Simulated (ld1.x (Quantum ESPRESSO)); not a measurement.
**How hard is this Th TM potential?**

thorium, norm-conserving Troullier–Martins (Kleinman–Bylander form), made with ld1.x (Quantum ESPRESSO) 7.5 (LDA (PZ), non-relativistic). Core [Xe] 4f14 5d10, reference 5f0 6s2 6p6 6d2 7s1.5 7p0 (charge +0.5). Waves: 6s (bound): rc 2.25 bohr; 6p (bound): rc 3.25 bohr; 6d (bound): rc 2.45 bohr; 5f (bound, empty): rc 1.65 bohr. Local part: all-electron potential smoothed inside 2.50 bohr (lloc = -1). Core correction: none.

Occupied shells without a wave of their own: 7s. They enter only through the test configuration that unscreens the potential.

The pseudo-atom Hamiltonian at the reference potential is diagonalised in spherical Bessel functions j_l(qr) that vanish at 20 bohr, with q² up to the cutoff. All-electron valence levels (Ry): 6s -2.8646, 7s -0.4367, 6p -1.8907, 7p -0.2587, 6d -0.5357, 5f -0.9834.

Q: How do the lowest levels (Ry) of each channel move with the cutoff, and are there ghosts?

A:

| cutoff (Ry) | s #1 | s #2 | s #3 | p #1 | p #2 | d #1 | f #1 | Σ f·Δε (mRy) |
| --- | --- | --- | --- | --- | --- | --- | --- | --- |
| 8 | -2.7598 | -0.4231 | -0.0849 | -1.8889 | -0.2643 | -0.5317 | -0.0015 | 253.3 |
| 12 | -2.8412 | -0.4341 | -0.0872 | -1.8902 | -0.2665 | -0.5345 | -0.0036 | 60.8 |
| 18 | -2.8505 | -0.4354 | -0.0875 | -1.8907 | -0.2668 | -0.5354 | -0.0078 | 35.6 |
| 25 | -2.8571 | -0.4375 | -0.0881 | -1.8907 | -0.2668 | -0.5357 | -0.0279 | 18.5 |
| 30 | -2.8623 | -0.4391 | -0.0885 | -1.8907 | -0.2668 | -0.5357 | -0.1008 | 5.8 |
| 40 | -2.8639 | -0.4396 | -0.0886 | -1.8907 | -0.2668 | -0.5357 | -0.4034 | 1.8 |
| 50 | -2.8644 | -0.4397 | -0.0887 | -1.8907 | -0.2668 | -0.5357 | -0.7210 | 0.6 |
| 60 | -2.8646 | -0.4398 | -0.0887 | -1.8907 | -0.2668 | -0.5357 | -0.8760 | 0.1 |
| 400 | -2.8646 | -0.4398 | -0.0887 | -1.8907 | -0.2668 | -0.5357 | -0.9834 | 0.0 |

Result: no extra level below or beside the all-electron valence levels (s, p, d, f tested); 10 mRy is reached at 30 Ry and 1 mRy at 50 Ry.

The cutoffs count occupied waves only; the empty 5f level needs 80 Ry at the loose tolerance.

Cost: the run behind this needed 2.3 s on one thread (processor not recorded).
